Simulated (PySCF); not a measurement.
Al2(mu-H)2(Br)4 (Al2Br4H2), SMILES [Br][AlH][Br].[Br][AlH][Br] (of the two monomers; the molecule is their bridged dimer), neutral, multiplicity 1. Atoms are numbered in the order given.

```xyz
8

Al     0.0000     0.0000     1.2926
Al     0.0000     0.0000    -1.2926
H     -1.1761     0.0000     0.0000
Br     0.0000     2.0006     2.3251
Br     0.0000    -2.0006     2.3251
H      1.1761     0.0000     0.0000
Br     0.0000     2.0006    -2.3251
Br     0.0000    -2.0006    -2.3251
```

Coordinates come from a PBE-D3(BJ)/def2-SVP optimisation. The isomer is the one that the SMILES or the coordinates give; other isomers of the formula were not compared.

All values below come from PBE-D3(BJ)/def2-SVP in PySCF 2.14.0.

Frequencies are harmonic and unscaled.

**Question.** List the normal modes with their intensities. (An estimate is asked for; the answer gives what the named calculation found.)

**Answer.** 
```tsv
mode	ν (cm⁻¹)	IR (km/mol)	moving atoms (share of kinetic energy)
1	24	0.3	Br 96 %
2	30	0.0	Br 100 %
3	59	0.0	Br 100 %
4	79	0.0	Br 87 %, Al 13 %
5	98	9.5	Br 75 %, Al 24 %
6	128	11.1	Al 81 %, Br 15 %
7	145	0.0	Al 94 %
8	188	0.0	Br 93 %
9	329	90.8	Al 58 %, Br 40 %
10	488	0.0	Al 92 %
11	503	138.8	Al 76 %, Br 18 %
12	507	0.0	Al 84 %, Br 16 %
13	602	0.0	H 100 %
14	781	296.4	H 93 %
15	1278	0.0	H 99 %
16	1328	153.3	H 96 %
17	1421	1358.0	H 97 %
18	1523	0.0	H 99 %
```
